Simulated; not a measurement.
Question: Coulomb parameter of the 4f shell of the holmium ion Ho3+ in the model configuration [Xe] 4f9 5d1, as a second difference U = [E(n + 0.5) + E(n - 0.5) - 2 E(n)] / (0.5)^2 with all orbitals relaxed. "Bare": the charge of the atom changes with n. "Screened": the 5d shell takes up the change at fixed total charge, which measures U(4f,4f) + U(5d,5d) - 2 U(4f,5d). All-electron calculation, scalar-relativistic Kohn-Sham, PBE, spin-unpolarised, spherical densities, finite nucleus; Fermi nuclear charge, rms radius 5.2022 fm. Program: a radial shooting solver on a logarithmic mesh with Libxc functionals. Estimate both.

Answer: U(bare) = 20.272 eV, U(screened by 5d) = 5.840 eV, against the Slater integral F0(4f,4f) = 33.667 eV with frozen orbitals.

Cost: 5 timed runs behind this took 0.12 s of wall time each, on one thread (processor not recorded).
